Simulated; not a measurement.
Db, configuration [Rn] 5f14 6d3 7s2.

All-electron calculation, scalar-relativistic Kohn-Sham, PBE, spin-polarised, spherical densities, point nucleus; open shells are filled with parallel spins first (spin-orbit coupling, left out, can overturn this in heavy ions); hard spherical wall at 12 bohr. Program: a radial shooting solver on a logarithmic mesh with Libxc functionals.

Energy parts (hartree):
part                        energy
total                  -39519.6639
kinetic                 50229.1517
electron-nucleus      -103500.7681
Hartree                 14356.2832
exchange-correlation     -604.3306

Orbitals (lengths in bohr, moments of r in powers of bohr):
orbital  occ.  eigenvalue (hartree)      <r^2>
1s up       1             -5967.233  0.0001741
1s down     1             -5967.233  0.0001741
2s up       1             -1177.698   0.002557
2s down     1             -1177.696   0.002557
2p up       3             -918.6794   0.002515
2p down     3             -918.6778   0.002515
3s up       1             -309.4329    0.01651
3s down     1             -309.4326    0.01651
3p up       3             -239.6979    0.01901
3p down     3             -239.6976    0.01901
3d up       5             -192.2782    0.01607
3d down     5             -192.2772    0.01607
4s up       1             -84.84938    0.07432
4s down     1             -84.84817    0.07432
4p up       3             -62.26243    0.09125
4p down     3             -62.26134    0.09125
4d up       5             -44.18824    0.09843
4d down     5             -44.18691    0.09843
4f up       7             -26.51427    0.09106
4f down     7             -26.51308    0.09106
5s up       1             -20.33670     0.2957
5s down     1             -20.33373     0.2957
5p up       3             -12.99662     0.3900
5p down     3             -12.99427     0.3900
5d up       5              -6.64796     0.5166
5d down     5              -6.64578     0.5163
5f up       7              -0.85591     0.9757
5f down     7              -0.84623     0.9595
6s up       1              -3.09942      1.374
6s down     1              -3.08138      1.363
6p up       3              -1.36384      2.271
6p down     3              -1.32481      2.236
6d up       3              -0.12588      7.675
6d down     0              -0.07073      8.796
6f up       0               0.11793      60.28
6f down     0               0.12823      61.85
7s up       1              -0.25384      10.70
7s down     1              -0.20260      11.63
7p up       0              -0.04986      26.57
7p down     0              -0.02434      30.33
7d up       0               0.06825      55.88
7d down     0               0.08133      56.93

The highest occupied level is 6d up at -3.425 eV. Summed over all electrons, <r^2> = 86.54 bohr^2, which gives a Langevin (diamagnetic) susceptibility term of -68.5 x 10^-6 cm^3/mol.

The calculation behind this took 0.48 s on one thread (processor not recorded).
